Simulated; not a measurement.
An input meant for W(C6H5Cl)(CO)3 (C9H5ClO3W) (charge 0, singlet; atoms displaced at random, 0.08 Å in each coordinate).

```yaml
crystal:
  periodic: [false, false, false]
  atoms:
    - {symbol: W, position_ang: [-0.105312, -0.058329, -0.758558]}
    - {symbol: C, position_ang: [1.470578, -0.188888, 1.073280]}
    - {symbol: Cl, position_ang: [3.007361, -0.805063, 1.332039]}
    - {symbol: C, position_ang: [0.363338, -1.424570, 1.193178]}
    - {symbol: C, position_ang: [-0.987300, -0.982148, 1.222834]}
    - {symbol: C, position_ang: [-1.409149, 0.524725, 1.202542]}
    - {symbol: C, position_ang: [-0.437964, 1.392550, 1.064296]}
    - {symbol: C, position_ang: [1.104301, 0.908957, 1.102592]}
    - {symbol: H, position_ang: [0.542189, -2.499106, 1.158286]}
    - {symbol: H, position_ang: [-1.890778, -1.862881, 1.223504]}
    - {symbol: H, position_ang: [-2.501162, 0.661087, 1.219974]}
    - {symbol: H, position_ang: [-0.750015, 2.531156, 1.106249]}
    - {symbol: H, position_ang: [1.866685, 1.880740, 1.266265]}
    - {symbol: C, position_ang: [1.524132, -0.395097, -2.016725]}
    - {symbol: O, position_ang: [2.426639, -0.418316, -2.482959]}
    - {symbol: C, position_ang: [-0.438519, 1.658121, -1.946771]}
    - {symbol: O, position_ang: [-0.728587, 2.361318, -2.513205]}
    - {symbol: C, position_ang: [-1.173171, -1.109161, -1.963749]}
    - {symbol: O, position_ang: [-1.851678, -1.862577, -2.670777]}
basis:
  gaussian: {orbitals: def2-SVPD, final_grid: {core_spheres: 1, valence_spheres: 1, degree: 3}}
hamiltonian: {xc: {name: r2SCAN}}
scf: {omitted_lower_state_checks: [starts]}
output: {forces: true}
```

```sh
$ dft run in.yaml --threads 2 --pin off --events-out ev --progress --plain --max-ram 32768MiB --backend cuda --devices 0, --max-vram 18GiB
```

Shortened log:

```
Functional definition: r2SCAN
2988 factors; their error is unknown
mean field evaluation 1: about -29855.9471 eV, gradient 8.9e1 eV
mean field evaluation 2: about -29820.0403 eV, gradient 1.6e2 eV
mean field evaluation 4: about -29871.5736 eV, gradient 2.7e1 eV
mean field evaluation 8: about -29873.2403 eV, gradient 1.3e0 eV
mean field evaluation 16: about -30138.5041 eV, gradient 7.4e1 eV
mean field evaluation 32: about -30246.2129 eV, gradient 2.2e1 eV
a density is far from that of the atoms, so the factors are made again for it
4417 factors; integrals over basis functions are off by at most 5.0e-4 eV
mean field evaluation 64: about -30041.5984 eV, gradient 1.1e2 eV
mean field evaluation 96: about -30248.1484 eV, gradient 2.0e-4 eV
mean field -30248.14844635 eV, -1111.5989524720 hartree, gradient 3.5e-6 eV, S^2 0.000000; 0 other end points of the search recorded, 0 dependent functions left out
reference -30248.14844645 eV, -1111.5989524757 hartree; 57, 57 occupied and 294, 294 virtual orbitals, 4417 factors
Total energy: -30248.14844645 eV, -1111.5989524757 hartree
Atom 0 at    -0.105312    -0.058329    -0.758558 Å, force   103.307130   -10.756126   371.159404 eV/Å
Atom 1 at     1.470578    -0.188888     1.073280 Å, force  -200.149974   -62.240738   220.518538 eV/Å
Atom 2 at     3.007361    -0.805063     1.332039 Å, force   -36.434014    23.492942    19.110668 eV/Å
Atom 3 at     0.363338    -1.424570     1.193178 Å, force     9.442604   -95.836994  -116.351383 eV/Å
Atom 4 at    -0.987300    -0.982148     1.222834 Å, force   -96.604349   -81.718294   -44.433138 eV/Å
Atom 5 at    -1.409149     0.524725     1.202542 Å, force   194.331284   -29.173795   120.771418 eV/Å
Atom 6 at    -0.437964     1.392550     1.064296 Å, force   -94.598427   119.002530  -273.071461 eV/Å
Atom 7 at     1.104301     0.908957     1.102592 Å, force   134.229056   143.906046  -247.904768 eV/Å
Atom 8 at     0.542189    -2.499106     1.158286 Å, force    -3.583137     4.397329     2.462367 eV/Å
Atom 9 at    -1.890778    -1.862881     1.223504 Å, force     8.176109   -12.106729   -29.844489 eV/Å
Atom 10 at    -2.501162     0.661087     1.219974 Å, force     7.457363   -24.932784    23.920976 eV/Å
Atom 11 at    -0.750015     2.531156     1.106249 Å, force     2.576123   -12.613147    -3.965341 eV/Å
Atom 12 at     1.866685     1.880740     1.266265 Å, force    -9.267221    -7.004873     4.166822 eV/Å
Atom 13 at     1.524132    -0.395097    -2.016725 Å, force   -79.679249    18.205939   -60.005046 eV/Å
Atom 14 at     2.426639    -0.418316    -2.482959 Å, force    29.889127    -8.067210    -9.355047 eV/Å
Atom 15 at    -0.438519     1.658121    -1.946771 Å, force     3.178128     8.553967   -41.542152 eV/Å
Atom 16 at    -0.728587     2.361318    -2.513205 Å, force    -6.443045   -12.533205    94.932175 eV/Å
Atom 17 at    -1.173171    -1.109161    -1.963749 Å, force    43.714654     3.330448   -67.028854 eV/Å
Atom 18 at    -1.851678    -1.862577    -2.670777 Å, force    -9.542161    36.094692    36.459311 eV/Å
Dipole moment:     0.823158     0.911994     0.120701 e Å
Checks for a lower state left out: starts
```

In this input the integration grid is far too coarse. The calculation finished and met its thresholds. The result belongs to that input, not to the species as meant.

In the def2 sets W takes a core potential; there is no spin–orbit coupling.

Run time: the calculation behind this (19 atoms in its input) needed 35 s of wall time on one NVIDIA H100 GPU, with 2 threads of AMD EPYC 7R13. The host and GPU were shared with other jobs. The program was a development build.
